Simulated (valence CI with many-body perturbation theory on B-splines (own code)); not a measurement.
Forbidden lines of At¹³⁺

Method: relativistic CI+MBPT: four valence electrons over a frozen Dirac-Fock core [Xe] 4f14, radial functions for each j: 9 s, 9 p, 10 d, 8 f, 5 g, 3 h, 1 i, with the one-electron correlation potential Σ1 (screened to all orders), the two-electron term Σ2, the three-electron term Σ3, Breit, model QED; selected single and double excitations, second order for the rest (own B-spline code, finite nucleus).

No measured spectrum was set against this ion. As an estimate, terms of the open shell hold to 2 to 4 % of their energy, and close levels can change places. The list stops below the first excitations out of the core. Only levels of the ground parity were solved; by the run's estimate the other parity begins above the list, which can be wrong where configurations are misplaced.

Lines 1 to 50 of 120 in falling wavelength, among levels below 466410 cm⁻¹, chosen from the decays that carry over 1 % of a level's rate. Wavelengths and rates use the calculated energies, so an error of 2000 cm⁻¹ moves a line at 34680 Å by 69 % and its rate by three times that or more. Electric multipoles are in the length gauge, E1 and E2 with the static RPA response of the core. Weak lines are less certain than strong ones. Lines between different terms over intervals too small for the method are left out, as are lines whose strength nearly cancels. The highest levels of a list are the least certain. Branching is blank where the lifetime is uncertain.

Levels are named by their leading jj configuration (3d3/2^4 stands for four electrons in 3d with j = 3/2), which in mixed levels can hold well under half, so a name can repeat and another be missing. Letters in brackets count levels of one name in rising energy.

```tsv
λ vac (Å)	Upper	Lower	Type	A (s⁻¹)	Branch %
34680	(5d3/2^3 5d5/2) J=3	(5d3/2^3 5d5/2) J=4	M1	3.07e-01	5.0
29800	(5d3/2^3 5d5/2) J=4	(5d3/2^3 5d5/2) J=2	E2	5.01e-07	
20610	(5d3/2^2 5d5/2^2) J=6	(5d3/2^2 5d5/2^2) J=5	M1	9.95e-01	86.0
16030	(5d3/2^3 5d5/2) J=3	(5d3/2^3 5d5/2) J=2	M1	5.86e+00	94.8
11610	(5d3/2^2 5d5/2^2) J=2 [b]	(5d3/2^2 5d5/2^2) J=1	M1	6.23e+00	2.0
10600	(5d3/2^2 5d5/2^2) J=5	(5d3/2^2 5d5/2^2) J=4 [a]	M1	8.54e+00	1.8
6781	(5d3/2^3 5d5/2) J=2	(5d3/2^3 5d5/2) J=1	M1	1.01e+02	99.2
6294	(5d3/2^2 5d5/2^2) J=1	(5d3/2^2 5d5/2^2) J=0 [a]	M1	5.69e+01	4.1
5905	(5d3/2^2 5d5/2^2) J=4 [b]	(5d3/2^2 5d5/2^2) J=3 [a]	M1	4.59e+01	19.7
5674	(5d3/2^2 5d5/2^2) J=3 [b]	(5d3/2^2 5d5/2^2) J=3 [a]	M1	1.08e+01	1.4
5606	(5d3/2^2 5d5/2^2) J=2 [d]	(5d3/2^2 5d5/2^2) J=2 [c]	M1	2.15e+01	5.0
5219	(5d3/2^2 5d5/2^2) J=2 [b]	(5d3/2^2 5d5/2^2) J=2 [a]	M1	4.75e+01	15.5
5107	(5d3/2 5d5/2^3) J=3 [c]	(5d3/2 5d5/2^3) J=2 [a]	M1	7.12e+01	4.6
5014	(5d3/2^2 5d5/2^2) J=4 [b]	(5d3/2^2 5d5/2^2) J=4 [a]	M1	1.03e+01	4.4
4846	(5d3/2^2 5d5/2^2) J=3 [b]	(5d3/2^2 5d5/2^2) J=4 [a]	M1	9.17e+00	1.2
4660	(5d3/2 5d5/2^3) J=3 [b]	(5d3/2 5d5/2^3) J=3 [a]	M1	4.65e+01	2.4
4528	(5d3/2 5d5/2^3) J=1 [b]	(5d3/2 5d5/2^3) J=0	M1	5.15e+01	2.0
3955	(5d3/2^2 5d5/2^2) J=4 [a]	(5d3/2^3 5d5/2) J=3	M1	1.04e+02	13.8
3814	(5d3/2 5d5/2^3) J=3 [a]	(5d3/2^2 5d5/2^2) J=4 [b]	M1	6.81e+01	2.4
3590	(5d3/2 5d5/2^3) J=4 [a]	(5d3/2^2 5d5/2^2) J=5	M1	6.07e+01	3.9
3567	(5d3/2 5d5/2^3) J=2 [a]	(5d3/2^2 5d5/2^2) J=2 [c]	M1	1.79e+02	6.7
3550	(5d3/2^2 5d5/2^2) J=4 [a]	(5d3/2^3 5d5/2) J=4	M1	6.51e+02	86.2
3534	(5d3/2^2 5d5/2^2) J=3 [a]	(5d3/2^3 5d5/2) J=3	M1	4.88e+02	54.0
3504	(5d3/2^3 5d5/2) J=1	(5d3/2^4) J=0	M1	6.94e+02	100.0
3358	(5d3/2 5d5/2^3) J=3 [c]	(5d3/2^2 5d5/2^2) J=2 [d]	M1	1.90e+01	1.2
3348	(5d3/2 5d5/2^3) J=3 [b]	(5d3/2^2 5d5/2^2) J=2 [c]	M1	2.45e+01	1.3
3337	(5d3/2 5d5/2^3) J=1 [b]	(5d3/2^2 5d5/2^2) J=2 [d]	M1	3.66e+02	14.0
3148	(5d3/2 5d5/2^3) J=1 [a]	(5d3/2^2 5d5/2^2) J=2 [b]	M1	1.66e+02	4.3
3065	(5d3/2 5d5/2^3) J=1 [b]	(5d3/2 5d5/2^3) J=1 [a]	M1	5.73e+01	2.2
3008	(5d3/2 5d5/2^3) J=5	(5d3/2^2 5d5/2^2) J=4 [b]	M1	4.48e+02	34.0
2982	(5d3/2^2 5d5/2^2) J=2 [a]	(5d3/2^3 5d5/2) J=2	M1	3.65e+02	21.6
2948	(5d3/2^2 5d5/2^2) J=0 [b]	(5d3/2 5d5/2^3) J=1 [a]	M1	1.56e+02	
2917	(5d3/2 5d5/2^3) J=4 [a]	(5d3/2^2 5d5/2^2) J=3 [a]	M1	1.17e+02	7.6
2909	(5d3/2 5d5/2^3) J=3 [c]	(5d3/2^2 5d5/2^2) J=4 [c]	M1	2.89e+02	18.6
2905	(5d3/2^2 5d5/2^2) J=2 [d]	(5d3/2^2 5d5/2^2) J=2 [b]	M1	1.36e+02	31.4
2896	(5d3/2^2 5d5/2^2) J=3 [a]	(5d3/2^3 5d5/2) J=2	M1	4.10e+02	45.4
2861	(5d3/2^2 5d5/2^2) J=2 [d]	(5d3/2^2 5d5/2^2) J=3 [b]	M1	1.07e+02	24.7
2798	(5d3/2^2 5d5/2^2) J=2 [c]	(5d3/2^2 5d5/2^2) J=2 [a]	M1	1.18e+02	5.5
2681	(5d3/2 5d5/2^3) J=4 [a]	(5d3/2^2 5d5/2^2) J=4 [a]	M1	9.50e+02	61.4
2659	(5d3/2^2 5d5/2^2) J=5	(5d3/2^3 5d5/2) J=4	M1	4.63e+02	98.2
2571	(5d3/2 5d5/2^3) J=5	(5d3/2^2 5d5/2^2) J=6	M1	2.59e+02	19.6
2477	(5d3/2 5d5/2^3) J=1 [a]	(5d3/2^2 5d5/2^2) J=1	M1	6.97e+02	17.9
2433	(5d3/2 5d5/2^3) J=6	(5d3/2^2 5d5/2^2) J=6	M1	5.41e+02	44.1
2406	(5d3/2^2 5d5/2^2) J=4 [c]	(5d3/2^2 5d5/2^2) J=5	M1	7.07e+01	4.3
2358	(5d3/2 5d5/2^3) J=4 [b]	(5d3/2 5d5/2^3) J=3 [a]	M1	5.17e+01	1.9
2356	(5d3/2^2 5d5/2^2) J=6	(5d3/2^3 5d5/2) J=4	E2	1.62e-01	14.0
2329	(5d3/2^2 5d5/2^2) J=0 [a]	(5d3/2^3 5d5/2) J=1	M1	3.06e+03	100.0
2317	(5d3/2 5d5/2^3) J=3 [a]	(5d3/2^2 5d5/2^2) J=3 [a]	M1	1.07e+03	37.2
2286	(5d3/2 5d5/2^3) J=5	(5d3/2^2 5d5/2^2) J=5	M1	3.95e+02	30.0
2268	(5d3/2^2 5d5/2^2) J=1	(5d3/2^3 5d5/2) J=2	M1	1.31e+03	93.8
```

The run behind this needed 3.5 min of wall time on one thread of Arm Neoverse V1. The host was shared with other jobs, which can slow a run.
